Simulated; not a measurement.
Values are calculated unless marked as measured or tabulated.
All-electron atom: Es VI in [Rn] 5f8.

Level of theory: non-relativistic Kohn-Sham, LDA (Slater exchange, Perdew-Wang correlation), spin-unpolarised, spherical densities, point nucleus; relativity is left out, which matters for an element this heavy (a radial shooting solver on a logarithmic mesh with Libxc functionals).

Energy parts (hartree):
total: -30532.5425
kinetic: 30524.8488
electron-nucleus: -72233.6970
Hartree: 11654.0033
exchange-correlation: -477.6976

Orbitals (lengths in bohr, moments of r in powers of bohr; <r^-3> diverges for s and p1/2; r(max) is where P^2 peaks):
orbital,occ.,eigenvalue (hartree),<r^2>,r(max),<r^-3>
1s,2,-4299.296,0.0003115,0.01014,-
2s,2,-758.9596,0.004756,0.05477,-
2p,6,-736.3910,0.003484,0.04233,35370
3s,2,-197.6828,0.02834,0.1474,-
3p,6,-186.4244,0.02575,0.1378,8136
3d,10,-165.3191,0.01933,0.1070,1493
4s,2,-53.49301,0.1242,0.3184,-
4p,6,-48.15535,0.1236,0.3143,2178
4d,10,-38.14570,0.1203,0.3006,371.2
4f,14,-24.15703,0.1081,0.2509,99.72
5s,2,-13.55711,0.5004,0.6403,-
5p,6,-11.37982,0.5376,0.6555,562.7
5d,10,-7.50420,0.6414,0.6920,82.35
5f,8,-2.87393,1.077,0.7950,13.86
6s,2,-3.53307,2.284,1.334,-
6p,6,-2.86342,2.720,1.435,104.0

The highest occupied level is 6p at -77.918 eV. The electron density at the nucleus is 7.013e+05 e/bohr^3. Summed over all electrons, <r^2> = 44.29 bohr^2, which gives a Langevin (diamagnetic) susceptibility term of -35.1 x 10^-6 cm^3/mol. The density falls to 0.001 e/bohr^3 at r = 3.15 bohr. Virial ratio -V/T = 2.00025.

Run time: the calculation behind this took 0.12 s of wall time on one thread (processor not recorded).
